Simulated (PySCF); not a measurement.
## Radial density of Md²⁺ (mendelevium, charge +2)

PBEsol, [Rn] 5f13, 2F determinant. All numbers are calculated (PySCF 2.14, the spin-free X2C one-electron Hamiltonian (Gaussian nucleus), in cc-pwCVTZ-X2C).

```tsv
r (bohr)	4πr²ρ (e/bohr)	4πr²(ρα − ρβ)
0.0108	139.9	0.0000
0.0181	137.6	0.0000
0.0305	197.6	-0.0001
0.0513	175.6	0.0016
0.0864	185.2	0.0384
0.145	153.1	0.2225
0.244	149.7	0.2493
0.411	65.73	0.0481
0.691	48.75	1.0344
1.16	20.05	0.7501
1.96	4.894	0.1079
3.29	0.2222	0.0025
5.53	0.001541	0.0000
```

Densities and radii are taken from the X2C orbitals without a picture-change correction, which distorts them close to the nucleus.

Spin-orbit coupling, absent here, splits the open shell strongly.

Run time: the PySCF run behind this took 8.2 s of wall time on one thread of Intel Xeon 6975P-C. The host was shared, so the time is rough. Work shared with other runs, such as the integrals, isn't counted.
